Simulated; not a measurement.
A structure relaxed at PBE0-D4/def2-SVP, charge 0, singlet:

```xyz
8

C    -0.1093   -0.6561   -0.6304
C     0.1928    1.1876    1.1367
Cu   -0.3240   -1.9893   -1.9055
N     0.0308    0.1767    0.1741
H     0.6099    2.0902    0.6670
H     0.8773    0.8476    1.9275
H    -0.7789    1.4358    1.5879
H    -0.4987   -3.0925   -2.9574
```

Question: Give its formula, name or SMILES and point group.

Answer: Cu(CNMe)H (C₂H₄CuN). Point group C3v (tolerance 0.1 Å).

Question: Summarise the bond lengths by kind (pairs closer than 1.2 times the sum of covalent radii, bridged metal pairs left out).

Answer: 2 × C–N 1.17 to 1.41 Å; 1 × C–Cu 1.86 Å; 3 × C–H 1.10 Å; 1 × Cu–H 1.53 Å. The metal has 2 neighbours: C 1.86 Å, H 1.53 Å.

Another isomer (singlet) lies 0.68 eV lower at PBE0-D4/def2-TZVP; other spin states weren't run for this one.

Cost: the PBE0-D4/def2-SVP relaxation behind this (8 atoms in its input) took 20 s of wall time on 2 threads of Arm Neoverse N1. The host was shared, so the time is rough. The program was a development build.
